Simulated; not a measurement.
Excited configurations of Rn+: one electron is placed in a higher orbital outside [Hg] 6p4. The ground configuration is [Hg] 6p5. All-electron calculation, Dirac Kohn-Sham, PBE, spin-unpolarised, spherical densities, point nucleus; open shells are shared between the two j in proportion to 2j + 1. Program: a radial shooting solver on a logarithmic mesh with Libxc functionals. Excitation = E - E(ground); binding = E(ion) - E, where the ion is the core of charge +2; n* = 2/sqrt(2 binding) in atomic units, and the quantum defect is n - n*. Eigenvalue and <r> are those of j = l + 1/2.

| outer orbital | excitation (eV) | binding (eV) | n* | quantum defect | eigenvalue (eV) | <r> (bohr) |
|---|---|---|---|---|---|---|
| 5f | 16.649 | 4.003 | 3.687 | 1.313 | -2.444 | 6.719 |
| 6d | 12.829 | 7.823 | 2.638 | 3.362 | -5.073 | 4.126 |
| 7s | 11.221 | 9.431 | 2.402 | 4.598 | -7.199 | 4.600 |
| 7p | 13.902 | 6.750 | 2.839 | 4.161 | -4.957 | 6.093 |

Estimate the row for 7f.

Answer. excitation (eV) 18.600; binding (eV) 2.052; n* 5.150; quantum defect 1.850; eigenvalue (eV) -1.572; <r> (bohr) 17.64. The Delta-SCF ionisation energy is 20.652 eV (NIST Atomic Spectra Database: 19.0 eV, theoretical). Self-interaction in the functional shifts the binding energies and quantum defects, so they are the method's values and not measured ones. Spin polarisation and multiplet splitting are left out, so open shells lie too high by an amount that depends on their filling. Sharing an open shell by 2j + 1 raises it above the true ground level by a part of the spin-orbit splitting, which enters the differences from NIST.

Beside tabulated values, note that spin-unpolarised runs miss the spin-polarisation part of the exchange energy of open shells.

Run times: 7 timed runs behind this needed 0.23 to 0.31 s of wall time each (median 0.24 s), on one thread (processor not recorded).
